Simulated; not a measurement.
The numbers below are computed, except where a source is named.
Problem. The hassium ion Hs31+, 77 electrons, occupied as [Xe] 4f14 5d9 (the NIST ground configuration). Code: a radial shooting solver on a logarithmic mesh with Libxc functionals. Model: Dirac Kohn-Sham, PBE, spin-unpolarised, spherical densities, finite nucleus; open shells are shared between the two j in proportion to 2j + 1; Fermi nuclear charge, rms radius 5.97 fm (estimated from 0.836 A^(1/3) + 0.57 fm). Some entries of the table are withheld. Estimate them.

orbital  occ.  eigenvalue (Ry)  <1/r> (bohr^-1)  r(max) (bohr)
1s1/2       2        -12816.58            169.8       0.005810
2s1/2       2        -2611.261            44.90        0.03715
2p1/2       2        -2541.494            45.29            (1)
2p3/2       4        -1892.395            27.52            (2)
3s1/2       2        -740.7122              (3)         0.1064
3p1/2       2        -707.0427            15.90        0.09708
3p3/2       4        -551.2332            11.17         0.1190
3d3/2       4        -498.4888            11.07        0.09029
3d5/2       6        -470.6470            10.31        0.09576
4s1/2       2        -252.8538            6.819         0.2350
4p1/2       2        -236.6279            6.735            (4)
4p3/2       4        -192.4220            5.123            (5)
4d3/2       4        -167.0904            4.959         0.2554
4d5/2       6        -159.6243            4.690         0.2659
4f5/2       6        -126.5128            4.480         0.2179
4f7/2       8        -124.3212            4.380         0.2223
5s1/2       2              (6)            3.243         0.4649
5p1/2       2              (7)              (8)         0.4692
5p3/2       4              (9)             (10)         0.5386
5d3/2     3.6        -76.01333            2.417         0.5516
5d5/2     5.4        -73.78533            2.320         0.5697

Solution. 
(1) 2p1/2 r(max) (bohr): 0.02481
(2) 2p3/2 r(max) (bohr): 0.03611
(3) 3s1/2 <1/r> (bohr^-1): 15.90
(4) 4p1/2 r(max) (bohr): 0.2294
(5) 4p3/2 r(max) (bohr): 0.2696
(6) 5s1/2 eigenvalue (Ry): -107.9162
(7) 5p1/2 eigenvalue (Ry): -100.6454
(8) 5p1/2 <1/r> (bohr^-1): 3.155
(9) 5p3/2 eigenvalue (Ry): -87.02318
(10) 5p3/2 <1/r> (bohr^-1): 2.567

Cost: the calculation behind this took 0.13 s (wall time) on one thread (processor not recorded).
